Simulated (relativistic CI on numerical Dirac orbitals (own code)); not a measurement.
Crystal-field levels of Cm6+, 5f4

Calculated by Dirac-Coulomb-Breit CI, orbitals from a KLI potential per configuration, model QED, valence Slater integrals scaled by 0.8, one configuration in a parametric crystal field (own radial code).

Field parameters in Wybourne normalisation; cubic f-shell fields have B⁴₄ = √(5/14) B⁴₀ and B⁶₄ = −√(7/2) B⁶₀. The field is a parameter set, without covalency.

S and J are read from ⟨S²⟩ = S(S + 1) and ⟨J²⟩ = J(J + 1) of each level; they are not fictitious spins.

Oh, B40 = -7720, B60 = 2640 cm⁻¹, the lowest 10 levels:

```csv
E (cm⁻¹),Degeneracy,Irrep,S,J
0.0,1,A1,1.79,4.00
997,3,T1,1.78,4.03
1982,2,E,1.77,4.02
2024,3,T2,1.80,4.03
8150,3,T2,1.89,4.93
8741,3,T1,1.89,4.95
8875,2,E,1.90,5.02
8946,3,T1,1.90,5.02
12978,3,T2,1.58,3.76
13643,1,A2,1.85,5.94
```

D3h, B20 = 4760, B40 = -1880, B60 = -4150, B66 = -950 cm⁻¹, the lowest 10 levels:

```
E (cm⁻¹)  Degeneracy     S     J
     0.0           2  1.78  4.00
     105           2  1.79  4.00
     210           1  1.77  3.99
     950           1  1.79  4.03
    1075           2  1.79  4.01
    1220           1  1.78  4.02
    7117           1  1.90  4.98
    7298           2  1.90  4.99
    7564           2  1.90  4.98
    7873           2  1.91  5.01
```

D3h, B20 = -850, B40 = -2350, B60 = 550, B66 = 0 cm⁻¹, the lowest 10 levels:

```json
{"E (cm⁻¹)": "0.0", "Degeneracy": "2", "S": "1.78", "J": "4.00"}
{"E (cm⁻¹)": "105", "Degeneracy": "1", "S": "1.79", "J": "4.00"}
{"E (cm⁻¹)": "219", "Degeneracy": "2", "S": "1.79", "J": "4.00"}
{"E (cm⁻¹)": "378", "Degeneracy": "2", "S": "1.79", "J": "4.00"}
{"E (cm⁻¹)": "418", "Degeneracy": "2", "S": "1.79", "J": "4.00"}
{"E (cm⁻¹)": "7223", "Degeneracy": "2", "S": "1.90", "J": "5.00"}
{"E (cm⁻¹)": "7396", "Degeneracy": "1", "S": "1.90", "J": "5.00"}
{"E (cm⁻¹)": "7398", "Degeneracy": "2", "S": "1.90", "J": "4.99"}
{"E (cm⁻¹)": "7442", "Degeneracy": "2", "S": "1.90", "J": "5.00"}
{"E (cm⁻¹)": "7469", "Degeneracy": "2", "S": "1.90", "J": "5.00"}
```

Oh, B40 = -7080, B60 = -1700 cm⁻¹, the lowest 10 levels:

| E (cm⁻¹) | Degeneracy | Irrep | S | J |
| --- | --- | --- | --- | --- |
| 0.0 | 2 | E | 1.79 | 4.01 |
| 44.7 | 3 | T1 | 1.78 | 4.02 |
| 160 | 1 | A1 | 1.75 | 4.02 |
| 1510 | 3 | T2 | 1.80 | 4.00 |
| 7195 | 3 | T1 | 1.90 | 5.00 |
| 7668 | 3 | T2 | 1.90 | 4.99 |
| 7857 | 2 | E | 1.90 | 4.95 |
| 8193 | 3 | T1 | 1.90 | 4.99 |
| 12053 | 3 | T2 | 1.57 | 3.71 |
| 12739 | 2 | E | 1.80 | 5.65 |

C2v, B20 = -2880, B22 = 440, B40 = 3870, B42 = 2120, B44 = -560, B60 = -550, B62 = 1950, B64 = 860, B66 = -880 cm⁻¹, the lowest 10 levels:

| E (cm⁻¹) | Degeneracy | S | J |
| --- | --- | --- | --- |
| 0.0 | 1 | 1.79 | 4.01 |
| 17.1 | 1 | 1.78 | 4.01 |
| 31.4 | 1 | 1.78 | 4.01 |
| 239 | 1 | 1.77 | 4.01 |
| 590 | 1 | 1.79 | 4.01 |
| 840 | 1 | 1.80 | 4.00 |
| 890 | 1 | 1.78 | 4.00 |
| 905 | 1 | 1.78 | 4.00 |
| 1086 | 1 | 1.79 | 4.00 |
| 7359 | 1 | 1.90 | 5.01 |

The next free-ion level lies 7169 cm⁻¹ above the lowest; the field splits the ground level into components whose J stays near 4 as long as their spread is small against that gap.

Levels of this model without a field, named by their leading LS term (the scale mimics covalency, so terms lie below those of the real free ion): ⁵I4 0, ⁵I5 7169, ⁵F2 12551, ⁵I6 12746, ⁵F1 16482, ⁵I7 16639, ³G4 16830, ⁵F3 19400 cm⁻¹.
